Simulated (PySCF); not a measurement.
BAt: from constants to spectrum

RHF-CCSD(T) constants of BAt, ¹Σ⁺ (singlet), closed shell (PySCF, scalar-relativistic core potentials, basis sets B def2-SVP, At def2-SVP with ECP60; masses 11.0093 and 209.9871 u):

```
ωe              : 538.5 cm⁻¹
ωexe            : 2.47 cm⁻¹
Be              : 0.32017 cm⁻¹
αe              : 0.00225 cm⁻¹
D (centrifugal) : 4.53e-07 cm⁻¹
De to B + At    : 3.13 eV
```

Q: Give the vibrational terms G(v) and spacings up to v = 6.

A: G(v) = ωe(v+½) − ωexe(v+½)².

```json
{"v": "0", "G(v) (cm⁻¹)": "268.6", "G(v) − G(v−1)": "", "Bv (cm⁻¹)": "0.3190"}
{"v": "1", "G(v) (cm⁻¹)": "802.2", "G(v) − G(v−1)": "533.6", "Bv (cm⁻¹)": "0.3168"}
{"v": "2", "G(v) (cm⁻¹)": "1330.8", "G(v) − G(v−1)": "528.6", "Bv (cm⁻¹)": "0.3145"}
{"v": "3", "G(v) (cm⁻¹)": "1854.5", "G(v) − G(v−1)": "523.7", "Bv (cm⁻¹)": "0.3123"}
{"v": "4", "G(v) (cm⁻¹)": "2373.2", "G(v) − G(v−1)": "518.7", "Bv (cm⁻¹)": "0.3100"}
{"v": "5", "G(v) (cm⁻¹)": "2887.0", "G(v) − G(v−1)": "513.8", "Bv (cm⁻¹)": "0.3078"}
{"v": "6", "G(v) (cm⁻¹)": "3395.9", "G(v) − G(v−1)": "508.9", "Bv (cm⁻¹)": "0.3055"}
```

Q: How well does the Morse estimate ωe²/(4ωexe) reproduce De, and what is D0?

A: It gives 3.64 eV, 116 % of the computed De. D0 = De − G(0) = 3.13 − 0.03 = 3.10 eV.

Correlated steps freeze 5 core orbitals. Correlated levels converge slowly with the basis: in double zeta they bind strong bonds too weakly, by up to about 1 eV, and carry superposition errors of some tenths. Spin–orbit coupling is left out, which matters for elements this heavy, above all for dissociation energies. Where the molecule has an RHF reference, its open-shell atoms are computed with UHF.
